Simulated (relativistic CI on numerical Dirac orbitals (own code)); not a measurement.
Method of calculation: Dirac-Coulomb-Breit CI, orbitals from a KLI potential per configuration, model QED, unscaled Slater integrals (own radial code, finite nucleus).

Configuration list (outside the closed core 1s2): 2s, 2p, 3s, 3p, 3d, 4s, 4p, 4d, 4f, 5s, 5p, 5d, 5f, 5g, 6s, 6p, 6d. Levels of other configurations are missing.

At this charge energies of transitions that change n are usually good to better than 1 %, and those within a shell (Δn = 0) to a few per cent.

Outline of the computed level scheme of Es XCVII. Lowest level of each configuration: 2s ²S1/2 at 0.0 eV; 2p ²P°1/2 at 319.2 eV; 3s ²S1/2 at 22694.0 eV; 3p ²P°1/2 at 22774.0 eV; 3d ²D3/2 at 24588.3 eV; 4s ²S1/2 at 30327.3 eV; 4p ²P°1/2 at 30358.4 eV; 4d ²D3/2 at 31113.2 eV; 4f ²F°5/2 at 31298.2 eV.

Some strong electric-dipole decays among the lowest 15 levels: 3d ²D3/2 → 2p ²P°1/2 (5.9e+15 s⁻¹); 3d ²D5/2 → 2p ²P°3/2 (5.6e+15 s⁻¹); 3p ²P°1/2 → 2s ²S1/2 (3.1e+15 s⁻¹); 4d ²D3/2 → 2p ²P°1/2 (2.2e+15 s⁻¹); 4d ²D5/2 → 2p ²P°3/2 (1.8e+15 s⁻¹); 3p ²P°3/2 → 2s ²S1/2 (1.3e+15 s⁻¹); 4p ²P°1/2 → 2s ²S1/2 (1.2e+15 s⁻¹); 4f ²F°7/2 → 3d ²D5/2 (1.2e+15 s⁻¹).

Run time: the run behind this took 1.6 s of wall time on one thread (processor not recorded).
